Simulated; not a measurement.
`F[SiH]([SiH3])O[SiH3]` → `O[SiH](F)[SiH3]` + `[SiH2]` at 500 K and 1 bar (silylene loss).

Gas-phase electronic energies from the program, PBE0-D4/def2-TZVP geometries. CCSD(T)/CBS is the MP2 limit (def2-TZVPP, def2-QZVPP) plus CCSD(T) − MP2 in def2-TZVPP, frozen cores. This one scheme is used for every species. One conformer a species, not always the lowest.

| species | CCSD(T)/CBS energy (Eh) | H − E (kJ/mol) | S (J/(mol·K)) |
| --- | --- | --- | --- |
| `F[SiH]([SiH3])O[SiH3]` | -1046.55730 | 234.7 | 493.4 |
| `O[SiH](F)[SiH3]` | -756.23815 | 178.6 | 403.0 |
| `[SiH2]` | -290.19011 | 48.0 | 226.5 |

H − E and S are ideal-gas, rigid-rotor, harmonic terms from PBE0-D4/def2-TZVP, for one conformer and one mirror image of each species. 1 Eh = 2625.50 kJ/mol, R = 8.31446 J/(mol·K).

**Question.** By hand: ΔE, ΔH, ΔS and ΔG.

**Answer.** ΔE = (-756.23815) + (-290.19011) − (-1046.55730) = 0.12904 Eh = 338.8 kJ/mol. Δ(H − E) = 178.6 + 48.0 − 234.7 = -8.1, so ΔH = 330.7 kJ/mol. ΔS = 403.0 + 226.5 − 493.4 = 136.1 J/(mol·K). ΔG = 330.7 − 500 × (136.1)/1000 = 262.6 kJ/mol.

**Question.** By hand: the equilibrium constant, and the temperature at which ΔG would vanish if ΔH and ΔS stayed fixed.

**Answer.** log₁₀ K = −ΔG/(RT ln 10) = -27.4. ΔG = 0 at ΔH/ΔS = 2430 K.

The number of gas molecules changes by +1, which sets the sign of ΔS. A doubt of 5 kJ/mol in ΔE shifts log₁₀ K by 0.5 here. Other conformers and mirror images would add mixing entropy, several J/(mol·K) or more a flexible species. Modes under 60 cm⁻¹, often nearly free rotors, make the harmonic entropy too high. These are equilibria of isolated gas molecules and say nothing of rates. Largest T1 diagnostic: 0.014 (customary marks: 0.02 for closed shells, 0.045 for open ones).

Wall-clock times of runs on species here (3 to 12 atoms): CCSD(T)/def2-QZVPP single point, 2.1 s on 2 threads; MP2/def2-QZVPP single point (2 runs), 30 to 41 s each on 2 to 4 threads; PBE0-D4/def2-TZVP relaxation (3 runs), 1.3 s to 7.6 min each on 2 to 4 threads; PBE0-D4/def2-TZVP vibrational analysis (3 runs), 0.9 s to 5 min each on 2 to 4 threads. The processor was Arm Neoverse V1 (where recorded). Some hosts were shared, so the times are rough. The program was a development build.
